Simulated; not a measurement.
The gradient vanishes at this geometry of W(O)2(OH)2.

```xyz
7

W      0.3485     0.0138     0.0585
O      1.5184     0.6415    -1.0279
O      1.1446    -0.5366     1.4750
O     -0.5464    -1.4489    -0.7338
H     -0.4777    -1.6826    -1.6655
O     -0.8651     1.3934     0.4968
H     -1.1221     1.6194     1.3969
```
Charge 0, spin multiplicity 1.

Question: Is this stationary point a minimum or a saddle point for r2SCAN/def2-TZVP with def2 ECPs, unrestricted as run? Give the evidence from the Hessian.

Answer: Minimum. Modes (cm⁻¹): 202, 216, 221, 255, 267, 285, 358, 608, 625, 732, 736, 990, 1028, 3840, 3844. No other multiplicity that converged ends lower. At this point <S²> = 0.00. Spin–orbit coupling is left out, which matters for heavy atoms.
